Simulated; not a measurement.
Family: M6O4(OH)4(formate)12 clusters. All species are isolated molecules in the gas phase. Each species was relaxed from one start; no search for lower structures was made at this level. Multiplicities of some members were assumed. In the def2 sets, heavy atoms carry core potentials.

The LUMO from two functionals at the same geometries (PBE-D3(BJ)/def2-SVP), both: PBE-D3(BJ)/def2-SVP and PBE0-D3(BJ)/def2-SVP.

| species | PBE-D3(BJ)/def2-SVP (eV) |
|---|---|
| Zr6 (Zr6O4(OH)4(HCO2)12) | -2.60 |
| Hf6 | -2.46 |
| Zr3Hf3, Hf on one face (Zr3Hf3O4(OH)4(HCO2)12, Hf on one face) | -2.53 |
| Zr5Ti (Zr5TiO4(OH)4(HCO2)12) | -3.46 |
| Zr4Hf2, Hf opposite (Zr4Hf2O4(OH)4(HCO2)12, Hf opposite) | -2.55 |

What does PBE0-D3(BJ)/def2-SVP give for each?


- Zr6 (Zr6O4(OH)4(HCO2)12): -1.62
- Hf6: -1.43
- Zr3Hf3, Hf on one face (Zr3Hf3O4(OH)4(HCO2)12, Hf on one face): -1.53
- Zr5Ti (Zr5TiO4(OH)4(HCO2)12): -2.67
- Zr4Hf2, Hf opposite (Zr4Hf2O4(OH)4(HCO2)12, Hf opposite): -1.55
Over these rows, drawn at random from the members with no instability flagged (it was tested for open shells, ions and some series alone), PBE minus PBE0-D3(BJ): mean -0.96 eV, from -1.03 eV to -0.79 eV.
